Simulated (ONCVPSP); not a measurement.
**Logarithmic derivatives: Pa, ONCV**

```json
{
 "Element": "protactinium",
 "Generator": "ONCVPSP 4.0.1",
 "Type": "optimised norm-conserving Vanderbilt (ONCV)",
 "Functional": "PBEsol",
 "Relativity": "scalar-relativistic",
 "Frozen core": "[Xe] 4f14 5d10",
 "Valence charge": "13",
 "Reference configuration": "5f2 6s2 6p6 6d1 7s1.75 (charge +0.25)",
 "Partial waves": "6s+7s: rc 2.20 bohr, ncon 4, nbas 7, qcut 4.8 1/bohr, 2 projectors; 6p: rc 2.05 bohr, ncon 5, nbas 8, qcut 4.5 1/bohr, 2 projectors, debl 3.5 Ha; 6d: rc 4.00 bohr, ncon 3, nbas 7, qcut 4.1 1/bohr, 2 projectors, debl 1.4 Ha; 5f: rc 1.45 bohr, ncon 3, nbas 8, qcut 8 1/bohr, 2 projectors, debl 2.9 Ha",
 "Local potential": "polynomial inside 1.20 bohr (lpopt 5, dvloc0 1 Ha)",
 "Core correction": "none"
}
```

The phase is arctan(r·R′/R) of the radial function R(r), unwrapped; energies in Ha, scanned from -3 to 5 Ha. A pole is an energy at which the radial function vanishes at the test radius. The pseudo phase is shifted by a multiple of π to meet the all-electron one at the reference energy, and phase errors are pseudo minus all-electron; the curves can meet again beyond the range given. Levels narrower than the energy grid can be missing from the lists of poles.

```csv
channel,radius (bohr),reference energy (Ha),"poles, all-electron","poles, pseudo",unbroken range about the reference energy with phases within 0.05 rad,phase error 1 Ha above the reference energy (rad)
s,2.23,-0.20,"-1.34, 4.49","-1.34, 4.27",the whole range,-0.002
p,2.08,-0.88,0.37,"0.36, 0.96",below 0.9,-0.001
d,4.06,-0.13,"0.01, 1.45, 3.75","0.01, 1.45, 2.53, 3.83",below 2.2,-0.000
f,1.47,-0.14,1.67,1.67,the whole range,-0.000
```

Note: ghosts flagged at negative energy: s at -186.5 eV; GHOST(+) flagged for p at 26.0 eV, d at 69.5 eV. A true bound ghost makes a file unfit for plane-wave use.

Phases in the d channel:

```json
{"E (Ha)": "-2.98", "all-electron": "1.456", "pseudo": "1.456"}
{"E (Ha)": "-2.76", "all-electron": "1.451", "pseudo": "1.451"}
{"E (Ha)": "-2.54", "all-electron": "1.445", "pseudo": "1.445"}
{"E (Ha)": "-2.32", "all-electron": "1.438", "pseudo": "1.438"}
{"E (Ha)": "-2.10", "all-electron": "1.430", "pseudo": "1.430"}
{"E (Ha)": "-1.88", "all-electron": "1.420", "pseudo": "1.420"}
{"E (Ha)": "-1.66", "all-electron": "1.408", "pseudo": "1.408"}
{"E (Ha)": "-1.44", "all-electron": "1.392", "pseudo": "1.392"}
{"E (Ha)": "-1.22", "all-electron": "1.371", "pseudo": "1.371"}
{"E (Ha)": "-1.00", "all-electron": "1.341", "pseudo": "1.341"}
{"E (Ha)": "-0.78", "all-electron": "1.292", "pseudo": "1.292"}
{"E (Ha)": "-0.56", "all-electron": "1.193", "pseudo": "1.193"}
{"E (Ha)": "-0.34", "all-electron": "0.815", "pseudo": "0.815"}
{"E (Ha)": "-0.12", "all-electron": "-1.240", "pseudo": "-1.240"}
{"E (Ha)": "0.10", "all-electron": "-1.680", "pseudo": "-1.680"}
{"E (Ha)": "0.32", "all-electron": "-1.982", "pseudo": "-1.982"}
{"E (Ha)": "0.54", "all-electron": "-3.265", "pseudo": "-3.266"}
{"E (Ha)": "0.76", "all-electron": "-4.348", "pseudo": "-4.348"}
{"E (Ha)": "0.98", "all-electron": "-4.557", "pseudo": "-4.557"}
{"E (Ha)": "1.20", "all-electron": "-4.647", "pseudo": "-4.647"}
{"E (Ha)": "1.42", "all-electron": "-4.705", "pseudo": "-4.705"}
{"E (Ha)": "1.64", "all-electron": "-4.755", "pseudo": "-4.755"}
{"E (Ha)": "1.86", "all-electron": "-4.815", "pseudo": "-4.816"}
{"E (Ha)": "2.08", "all-electron": "-4.917", "pseudo": "-4.924"}
{"E (Ha)": "2.30", "all-electron": "-5.270", "pseudo": "-5.426"}
{"E (Ha)": "2.52", "all-electron": "-7.157", "pseudo": "-7.780"}
{"E (Ha)": "2.74", "all-electron": "-7.619", "pseudo": "-10.642"}
{"E (Ha)": "2.96", "all-electron": "-7.728", "pseudo": "-10.844"}
{"E (Ha)": "3.18", "all-electron": "-7.781", "pseudo": "-10.909"}
{"E (Ha)": "3.40", "all-electron": "-7.814", "pseudo": "-10.946"}
{"E (Ha)": "3.62", "all-electron": "-7.840", "pseudo": "-10.973"}
{"E (Ha)": "3.84", "all-electron": "-7.863", "pseudo": "-10.996"}
{"E (Ha)": "4.06", "all-electron": "-7.886", "pseudo": "-11.019"}
{"E (Ha)": "4.28", "all-electron": "-7.913", "pseudo": "-11.044"}
{"E (Ha)": "4.50", "all-electron": "-7.952", "pseudo": "-11.076"}
{"E (Ha)": "4.72", "all-electron": "-8.021", "pseudo": "-11.130"}
{"E (Ha)": "4.94", "all-electron": "-8.226", "pseudo": "-11.259"}
```

Run time: the ONCVPSP run behind this took 6.4 s of wall time on one thread (processor not recorded).
